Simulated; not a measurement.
The numbers below are computed, except where a source is named.
Po59+, configuration [Ar] 3d7.

Level of theory: scalar-relativistic Kohn-Sham, RPBE, spin-polarised, spherical densities, point nucleus; open shells are filled with parallel spins first (spin-orbit coupling, left out, can overturn this in heavy ions) (a radial shooting solver on a logarithmic mesh with Libxc functionals).

Energy parts (Ry):
part                       energy
total                 -37987.4686
kinetic                44027.6052
electron-nucleus      -86953.6438
Hartree                 5455.1434
exchange-correlation    -516.5734

Orbitals (lengths in bohr, moments of r in powers of bohr; <r^-3> diverges for s and p1/2; r(max) is where P^2 peaks):
\begin{tabular}{lrrrr}
orbital & occ. & eigenvalue (Ry) & <r^-3> & r(max) \\ \hline
1s up & 1 & -7143.139 & - & 0.009468 \\
1s down & 1 & -7143.129 & - & 0.009468 \\
2s up & 1 & -1517.782 & - & 0.05513 \\
2s down & 1 & -1516.657 & - & 0.05510 \\
2p up & 3 & -1336.195 & 32840 & 0.04612 \\
2p down & 3 & -1335.271 & 32890 & 0.04609 \\
3s up & 1 & -557.9061 & - & 0.1528 \\
3s down & 1 & -556.5911 & - & 0.1529 \\
3p up & 3 & -505.5125 & 8398 & 0.1526 \\
3p down & 3 & -504.2072 & 8364 & 0.1527 \\
3d up & 5 & -458.6803 & 1018 & 0.1231 \\
3d down & 2 & -457.0217 & 1015 & 0.1232 \\
4s up & 0 & -283.5538 & - & 0.3155 \\
4s down & 0 & -283.1030 & - & 0.3159 \\
4p up & 0 & -263.1595 & 3105 & 0.3247 \\
4p down & 0 & -262.7169 & 3095 & 0.3250 \\
\end{tabular}

The highest occupied level is 3d down at -6218.1 eV. Spin moment in Bohr magnetons: 3.

Run time: the calculation behind this took 0.13 s (wall time) on one thread (processor not recorded).
